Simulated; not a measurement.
Reactions of F2H4O2Si2 (`O[SiH2]O[SiH](F)F`).

Program: an electronic-structure code. Geometries: PBE0-D4/def2-TZVP. ΔE: electronic, gas phase. CCSD(T)/CBS adds triple-zeta CCSD(T) − MP2 to the extrapolated MP2 energy (def2 sets, frozen cores). This one scheme is used for every species. DFT in def2-TZVPP. For Ge outer-core shells are correlated without core-valence functions, which leaves a few kJ/mol of doubt a bond. Scalar relativity is left out up to krypton. Each species was taken in one conformer, which may not be the lowest.

```
                                                               reaction  CCSD(T)/CBS(def2) (eV)
 `O[SiH2]O[SiH](F)F` + `[SH][GeH3]` → `F[SiH](F)[S][GeH3]` + `O[SiH2]O`                    0.69
    `O[SiH2]O[SiH](F)F` + `N[SiH2]F` → `F[SiH2]N[SiH](F)F` + `O[SiH2]O`                       ?
                  `O[SiH2]O[SiH](F)F` + H₂O → `O[SiH](F)F` + `O[SiH2]O`                    0.20
            `O[SiH2]O[SiH](F)F` + `FCCl` → `F[SiH](F)Cl` + `O[SiH2]OCF`                       ?
`O[SiH2]O[SiH](F)F` + `CN[SiH2]F` → `CN([SiH2]O)[SiH2]F` + `O[SiH](F)F`                    0.57
                  `O[SiH2]O[SiH](F)F` + NH₃ → `N[SiH](F)F` + `O[SiH2]O`                    0.67
```

Q: Fill in the missing values. (An estimate is asked.)

A: Computed: `O[SiH2]O[SiH](F)F` + `N[SiH2]F` → `F[SiH2]N[SiH](F)F` + `O[SiH2]O`: +0.61 eV; `O[SiH2]O[SiH](F)F` + `FCCl` → `F[SiH](F)Cl` + `O[SiH2]OCF`: +0.34 eV.

Largest T1 diagnostic: 0.012, for `O[SiH2]O[SiH](F)F`.

Wall times of runs on species here (3 to 14 atoms): PBE0-D4/def2-TZVPP single point (15 runs), 0.2 to 6.5 s each on 2 to 4 threads, plus one NVIDIA H100 GPU for one of the runs; PBE0-D4/def2-TZVP vibrational analysis (12 runs), 0.8 s to 3.2 min each on 2 to 4 threads, plus one NVIDIA H100 GPU for one of the runs. They ran on various AMD EPYC, Arm Neoverse and Intel Xeon processors (where recorded). Some hosts and some GPUs were shared with other jobs. The program was a development build.
